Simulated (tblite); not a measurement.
Species: C5H8BF3Si.
Numbering: `[CH3:1][C:2]#[C:3][Si@@H:4]([F:5])[C@H:6]([CH3:7])[B:8]([F:9])[F:10]` (hydrogens: H11, H12, H13 on C1; H14 on Si4; H15 on C6; H16, H17, H18 on C7)

Computed with GFN2-xTB (tblite), gas phase: L-BFGS steps from a force-field or distance-geometry start until the largest atomic force falls under 0.01 eV/Å.

Step 18: E = -872.0399 eV
```
atom  x, y, z in Å  |  force x, y, z in eV/Å
C1      3.4740   -0.2753    0.7536    0.014  -0.001   0.014
C2      2.2671   -0.0659   -0.0108    0.032   0.003   0.036
C3      1.2591    0.1183   -0.6488    0.032  -0.011   0.003
Si4    -0.2981    0.4074   -1.5815   -0.038  -0.055   0.052
F5     -0.3724   -0.6047   -2.8382    0.007  -0.045   0.007
C6     -1.8277    0.0763   -0.4688   -0.042  -0.039   0.019
C7     -1.8069    1.0594    0.7165    0.015   0.000  -0.053
B8     -1.8542   -1.4172    0.0009    0.032   0.006  -0.011
F9     -0.9481   -1.9246    0.8208   -0.031  -0.007   0.038
F10    -2.7668   -2.2959   -0.3778    0.063   0.025  -0.036
H11     4.2434   -0.7335    0.1326   -0.039   0.007  -0.041
H12     3.2772   -0.9297    1.6024   -0.065  -0.012  -0.023
H13     3.8486    0.6769    1.1295   -0.025   0.021  -0.027
H14    -0.3799    1.7273   -2.1874   -0.007   0.058  -0.002
H15    -2.7229    0.2739   -1.0665    0.015   0.032   0.008
H16    -1.7866    2.0839    0.3532    0.023   0.036   0.026
H17    -0.9229    0.8901    1.3272   -0.041   0.014   0.022
H18    -2.6920    0.9396    1.3411    0.054  -0.031  -0.031
```

Step 19: E = -872.0413 eV
```
atom  x, y, z in Å  |  force x, y, z in eV/Å
C1      3.4745   -0.2765    0.7534    0.008   0.003   0.014
C2      2.2682   -0.0664   -0.0116    0.011   0.010   0.026
C3      1.2591    0.1244   -0.6463    0.019  -0.029  -0.018
Si4    -0.2992    0.4049   -1.5823   -0.041  -0.031   0.038
F5     -0.3757   -0.6072   -2.8409    0.016  -0.024   0.049
C6     -1.8291    0.0769   -0.4659   -0.010  -0.012  -0.005
C7     -1.8053    1.0612    0.7191    0.007  -0.010  -0.065
B8     -1.8522   -1.4161   -0.0005    0.018  -0.009   0.013
F9     -0.9555   -1.9210    0.8311   -0.017  -0.007   0.040
F10    -2.7547   -2.2988   -0.3928    0.052   0.011  -0.046
H11     4.2446   -0.7348    0.1339   -0.035   0.004  -0.051
H12     3.2769   -0.9307    1.6018   -0.068  -0.017  -0.015
H13     3.8480    0.6756    1.1293   -0.017   0.029  -0.022
H14    -0.3869    1.7243   -2.1925    0.000   0.028   0.013
H15    -2.7238    0.2740   -1.0652    0.025   0.036   0.024
H16    -1.7836    2.0858    0.3527    0.029   0.004   0.055
H17    -0.9217    0.8888    1.3316   -0.074   0.031  -0.009
H18    -2.6921    0.9420    1.3428    0.078  -0.017  -0.042
```

Q: Estimate the geometry and energy of step 20. (The exact step hangs on the optimiser's Hessian estimate; all steps are aligned on step 19, rigid shifts and turns removed.)

A: E = -872.0428 eV, largest force 0.094 eV/Å
```
atom  x, y, z in Å  |  force x, y, z in eV/Å
C1      3.4750   -0.2778    0.7533   -0.007   0.007   0.007
C2      2.2693   -0.0666   -0.0119   -0.020   0.019   0.008
C3      1.2594    0.1303   -0.6439   -0.002  -0.045  -0.040
Si4    -0.3010    0.4015   -1.5825   -0.022   0.010   0.013
F5     -0.3788   -0.6107   -2.8428    0.023  -0.003   0.090
C6     -1.8306    0.0773   -0.4629    0.030   0.019  -0.031
C7     -1.8034    1.0630    0.7206   -0.001  -0.013  -0.056
B8     -1.8497   -1.4149   -0.0016    0.000  -0.024   0.037
F9     -0.9636   -1.9173    0.8427   -0.003  -0.007   0.042
F10    -2.7411   -2.3013   -0.4094    0.038  -0.009  -0.056
H11     4.2450   -0.7361    0.1342   -0.028   0.002  -0.053
H12     3.2750   -0.9321    1.6008   -0.061  -0.017  -0.008
H13     3.8469    0.6749    1.1287   -0.006   0.030  -0.012
H14    -0.3940    1.7215   -2.1970    0.008  -0.017   0.035
H15    -2.7244    0.2748   -1.0635    0.024   0.036   0.032
H16    -1.7800    2.0879    0.3532    0.032  -0.021   0.068
H17    -0.9217    0.8880    1.3362   -0.079   0.039  -0.034
H18    -2.6909    0.9439    1.3436    0.074  -0.003  -0.042
```

The energy changes by -0.0015 eV. The first-order estimate −F·Δx gives -0.0020 eV and the mean of the old and new forces, exact on a quadratic surface, -0.0015 eV. The step makes an angle of 74° with the force vector and moves no atom by more than 0.022 Å.

What follows is the cost of the whole relaxation. On an Arm Neoverse N1 with one thread (shared host), this took 0.8 s wall.
